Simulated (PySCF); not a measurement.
Stepwise substitution at one centre (Al N(CH3)2-I). Isolated molecules, 0 K electronic values unless said otherwise. One relaxed conformer stands for each flexible species; it need not be the lowest. Strings in code marks are SMILES.

All values below come from B3LYP-D3(BJ)/def2-TZVP // B3LYP-D3(BJ)/def2-SVP (PySCF). All candidates: neutral, multiplicity 1. B3LYP has the VWN-RPA correlation part, as in Gaussian. Excitations are Tamm–Dancoff values on a coarser integration grid. The basis has no diffuse functions, so Rydberg states are missing or too high.

```json
{
 "HOMO": "-6.60 eV",
 "HOMO–LUMO gap": "5.21 eV",
 "brightest of the four lowest singlets (TDA)": "5.06 eV"
}
```

**Question.** Identify which member has these values.
A. `C[N](C)[Al]([I])[I]` (C–N–Al–I torsion 0°)
B. `C[N](C)[Al]([N](C)C)[N](C)C`
C. `C[N](C)[Al]([I])[N](C)C` (C–N–Al–I torsion -20°, I–Al–N–C torsion -20°)

**Answer.** A, `C[N](C)[Al]([I])[I]` (C–N–Al–I torsion 0°). The others give `C[N](C)[Al]([I])[N](C)C` (C–N–Al–I torsion -20°, I–Al–N–C torsion -20°): -6.04 eV, 5.50 eV, 5.19 eV; `C[N](C)[Al]([N](C)C)[N](C)C`: -5.71 eV, 5.75 eV, 5.53 eV
